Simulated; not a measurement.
Problem. Coulomb parameter of the 5f shell of the neptunium ion Np3+ in the model configuration [Rn] 5f3 7s1, as a second difference U = [E(n + 0.25) + E(n - 0.25) - 2 E(n)] / (0.25)^2 with all orbitals relaxed. "Bare": the charge of the atom changes with n. "Screened": the 7s shell takes up the change at fixed total charge, which measures U(5f,5f) + U(7s,7s) - 2 U(5f,7s). Method: scalar-relativistic Kohn-Sham, BLYP, spin-unpolarised, spherical densities, finite nucleus; Fermi nuclear charge, rms radius 5.7436 fm; computed with a radial shooting solver on a logarithmic mesh with Libxc functionals. Estimate both.

Solution. U(bare) = 14.334 eV, U(screened by 7s) = 4.083 eV, against the Slater integral F0(5f,5f) = 19.209 eV with frozen orbitals.

Time and hardware: 5 timed runs behind this took 0.17 to 0.18 s of wall time each (median 0.18 s), on one thread (processor not recorded).
